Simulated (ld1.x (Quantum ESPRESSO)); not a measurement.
## What the settings do to the ultrasoft potential of Pa

Base potential:

Pa, ultrasoft, made with ld1.x (Quantum ESPRESSO) 7.5 (BLYP, scalar-relativistic). Core [Xe] 4f14 5d10, reference 5f1.5 6s2 6p6 6d1.5 7s2 7p0. Waves: 6s (bound): rcut 2.60, rcutus 2.95 bohr; 7s (bound): rcut 2.60, rcutus 2.95 bohr; 6p (bound): rcut 2.40, rcutus 2.70 bohr; 7p (bound, empty): rcut 2.40, rcutus 2.70 bohr; 6d (bound): rcut 2.70, rcutus 3.30 bohr; 6d channel at 0.5 Ry: rcut 2.70, rcutus 3.30 bohr; 5f (bound): rcut 1.05, rcutus 1.15 bohr; 5f channel at 0.3 Ry: rcut 1.05, rcutus 1.15 bohr. Local part: all-electron potential smoothed inside 2.65 bohr (lloc = -1). Core correction: none. Augmentation charge: PSQ, inside the norm-conserving radii.

All-electron outer shells of the reference configuration (BLYP, scalar-relativistic, ld1.x):

| shell | level (eV) | outermost node (bohr) | outermost maximum (bohr) |
| --- | --- | --- | --- |
| 5p | -198.72 | 0.41 | 0.71 |
| 5d | -94.80 | 0.43 | 0.81 |
| 6s | -46.80 | 0.80 | 1.37 |
| 6p | -23.16 | 0.90 | 1.65 |
| 7s | -4.19 | 1.78 | 3.50 |
| 5f | -3.46 | 0.45 | 1.11 |
| 6d | -2.56 | 1.10 | 2.43 |
| 7p | -1.10 | 2.24 | 5.02 |

Cutoffs, loose and tight: the cutoffs (Ry, on a coarse ladder) from which the occupation-weighted sum of valence levels, in a spherical-Bessel basis at the reference potential, stays within 10 and 1 mRy of its value at 400 Ry. They do not see the model core or the augmentation charge, which bear on the density cutoff. Test errors are all-electron minus pseudo excitation energies from the reference, over the configurations 5f2 6s2 6p6 6d1 7s2 7p0; 5f2 6s2 6p6 6d1 7s1 7p0; 5f2 6s2 6p6 6d1 7s0 7p0; 5f3 6s2 6p6 6d0 7s2 7p0; 5f3 6s2 6p6 6d1 7s0 7p0; 5f2 6s2 6p6 6d2 7s1 7p0; 5f1 6s2 6p6 6d0 7s0 7p0. A dash means not determined; rows that change the core or the reference have their own tests.

Cutoffs are not given where the Bessel-basis levels miss the radial ones by over 6 mRy, ghosts where they miss by over 20 mRy; a channel whose overlap is not positive is not tested.

A file whose overlap is not positive is unfit for use, and its test errors describe a broken file.

| change | outcome | cutoff, loose | cutoff, tight | bound ghosts | largest test error (meV) |
| --- | --- | --- | --- | --- | --- |
| base | generated, overlap not positive | – | – | not determined (overlap not positive) | test run stopped at test 1 of 7 (negative rho) |
| all radii scaled by about 0.85 (s 2.50, p 2.30, d 2.80, f 0.98 bohr, rcut 2.20/2.04/2.30/0.90); local potential all-electron potential smoothed inside 2.24 bohr (lloc = -1) | generated | 120 Ry | 160 Ry | none | test run stopped at test 1 of 7 (negative rho) |
| all radii scaled by about 1.04 (s 3.08, p 2.82, d 3.44, f 1.20 bohr, rcut 2.70/2.50/2.82/1.10); local potential all-electron potential smoothed inside 2.76 bohr (lloc = -1) | generated, overlap not positive | – | – | not determined (overlap not positive) | test run stopped at test 2 of 7 (negative rho), 1 before it not solved |
| all radii scaled by about 1.25 (s 3.68, p 3.36, d 4.10, f 1.44 bohr, rcut 3.24/2.98/3.36/1.30); local potential all-electron potential smoothed inside 3.30 bohr (lloc = -1) | generated, overlap not positive | – | – | not determined (overlap not positive) | test run stopped at test 1 of 7 (negative rho) |
| all radii scaled by about 1.39 (s 4.10, p 3.76, d 4.58, f 1.60 bohr, rcut 3.62/3.34/3.76/1.46); local potential all-electron potential smoothed inside 3.68 bohr (lloc = -1) | generated, overlap not positive | – | – | not determined (overlap not positive) | test run stopped at test 3 of 7 (negative rho), 2 before it not solved |

Time and hardware: 5 timed runs behind this took 2.5 to 4.1 s of wall time each (median 3.9 s), on one thread (processor not recorded).
